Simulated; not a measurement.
# CH8GaSbSi: structure from calculated spectroscopic constants

These gas-phase data were calculated for one isomer of CH8GaSbSi at BLYP-D3(BJ)/def2-SVP (harmonic, unscaled wavenumbers; equilibrium rotational constants with average atomic masses):

| Property | Result |
| --- | --- |
| rotational constants | 2.075, 0.8625, 0.6502 GHz |
| all wavenumbers above 1500 cm⁻¹ | 3048, 3039, 2955, 2135, 1881, 1855, 1848, 1714 |
| dipole moment | 1.70 D (PBE0/def2-SVPD) |

Candidates:

(1) `C[Si@H]([GaH2])[SbH2]`, a singlet
(2) `[CH3][GaH][SiH2][SbH2]`, a singlet

**Question.** Assign the data to one candidate and say why.

**Answer.** Candidate (1). 1 mode lies between 2000 and 2380 cm⁻¹, one for each Si–H bond, while (2) has 2.

The same quantities for all candidates:

```
     rotational constants (GHz)                     wavenumbers above 1500 cm⁻¹  dipole (D)  E above the lowest, BLYP-D3(BJ)/def2-SVP (kcal/mol)
(1)       2.075, 0.8625, 0.6502  3048, 3039, 2955, 2135, 1881, 1855, 1848, 1714        1.70                                                  0.0
(2)       3.128, 0.6899, 0.6184  3063, 3036, 2953, 2148, 2128, 1850, 1839, 1749        0.50                                                  1.0
```

Harmonic stretches to hydrogen usually lie a few per cent above observed fundamentals. Each candidate is one conformer. Atoms past krypton carry core potentials. Programs: an electronic-structure code.

Timing: 6 timed runs behind this (inputs of 12 atoms) needed 9.6 s to 2.3 min of wall time each (median 63 s), on 2 threads of Intel Xeon Platinum 8259CL (Skylake/Cascade Lake). Launch command: `dft run input.yaml --threads 2 --pin off --max-ram 4350MiB --events-out events.jsonl --progress --plain --runs-dir runs`. The hosts were shared with other jobs. The program was a development build.
